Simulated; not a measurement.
Mulliken charges of `C[Si]1(Br)C=N1` from ωB97M-V/def2-TZVPP (PBE0-D4/def2-TZVP geometry).

```csv
atom,x (Å),y (Å),z (Å),charge (e)
C1,-0.121,-0.909,-1.093,-0.418
Si2,0.421,0.168,0.305,0.374
Br3,2.532,-0.203,0.823,-0.176
C4,-0.619,1.081,1.399,-0.022
N5,-0.165,1.833,0.458,-0.287
H6,-0.041,-1.964,-0.824,0.132
H7,-1.158,-0.681,-1.347,0.130
H8,0.509,-0.732,-1.968,0.133
H9,-1.270,1.361,2.230,0.134
```

**Question.** By hand: the dipole of these point charges (1 e Å = 4.8032 D).

**Answer.** Σ q r = (-0.435, -0.334, 0.017) e Å, of length 0.549 e Å = 2.64 D.

**Question.** How does the dipole of the full density compare? (An estimate is asked.)

**Answer.** The calculation gave: (-0.273, -0.455, -0.072) e Å, 2.57 D; the point charges give 1.03 times that, at 23° from its direction.

Point charges leave out the atoms' own dipoles, such as those of lone pairs, and Mulliken's split depends on the basis, so the two needn't agree.

Wall-clock times of runs on this molecule (9 atoms): PBE0-D4/def2-TZVPP single point, 4.7 s; PBE0-D4/def2-TZVP vibrational analysis, 2.6 min. They ran on 4 threads of Arm Neoverse V1. The hosts were shared with other jobs. The program was a development build.
